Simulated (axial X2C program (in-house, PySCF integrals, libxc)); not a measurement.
## Curves of CmOH⁺ from open-shell CI on f7 s1

Computed with an axial X2C code built on PySCF integrals: two-component X2C with atomic mean-field Coulomb and Gaunt terms, basis Cm dyall-v3z, O dyall-v3z, H dyall-v3z (cores contracted in-house). Orbitals come from Hartree–Fock averaged over the configuration Cm f7 s1; CI then distributes these electrons over the f, s shells of Cm.

Scan along the Cm–O bond with OH moving as one mass, its bond held at 0.950 Å; masses Cm 247.070 u, O 15.995 u, H 1.008 u. Energies in cm⁻¹ from the lowest point; levels are followed by energy order within each Ω. Lowest level at 1.978 Å: 100% f7 s1.

```csv
R (Å),(1)Ω=4,(1)Ω=3,(1)Ω=2,(1)Ω=1,(1)Ω=0,(2)Ω=3,(2)Ω=2
1.840,3289,3288,3287,3285,3285,8277,8295
1.909,865,867,867,867,867,5866,5888
1.978,0,4,6,7,7,5001,5025
2.057,432,437,440,442,442,5419,5445
2.136,1956,1962,1966,1968,1968,6921,6947
2.225,4564,4570,4574,4577,4577,9498,9524
2.334,8557,8563,8567,8570,8570,13451,13476
```

(1) Fit the curves (1)Ω=4, (1)Ω=3, (1)Ω=2, (1)Ω=1, (1)Ω=0, (2)Ω=3, (2)Ω=2 near their minima.

The 7 lowest curves are shown; the next is (2)Ω=1, from 5047 cm⁻¹.

Dynamic correlation is missing, so gaps between terms are too wide and other configurations may lie lower; the lowest level listed is that of this model, not necessarily the ground state. At most 4 roots were kept for each Ω > 0 (twice that for Ω = 0) within 2.2 eV of the lowest, so higher up levels can be missing between those listed; levels with Ω > 0 are doubly degenerate and listed once, Ω = 0 levels singly. The molecule was held linear; bending was not examined.

## Answers

(1) From the open-shell CI curves, Te from the lowest:

| level | Te (cm⁻¹) | Re (Å) | ωe (cm⁻¹) |
| --- | --- | --- | --- |
| (1)Ω=4 | 0 | 1.991 | 700.3 |
| (1)Ω=3 | 4 | 1.991 | 700.2 |
| (1)Ω=2 | 7 | 1.991 | 700.2 |
| (1)Ω=1 | 8 | 1.991 | 700.1 |
| (1)Ω=0 | 8 | 1.991 | 700.1 |
| (2)Ω=3 | 4999 | 1.992 | 696.3 |
| (2)Ω=2 | 5024 | 1.992 | 696.1 |

Without dynamic correlation distances can be off by several hundredths of an Å (long for ionic bonds, short for multiple bonds) and the wavenumbers are rough.

Timing: 9 timed runs behind this (inputs of 3 atoms) took 3.5 to 61 s of wall time each (median 4.7 s), on one thread of Arm Neoverse V2. The hosts were shared with other jobs, which can slow a run.
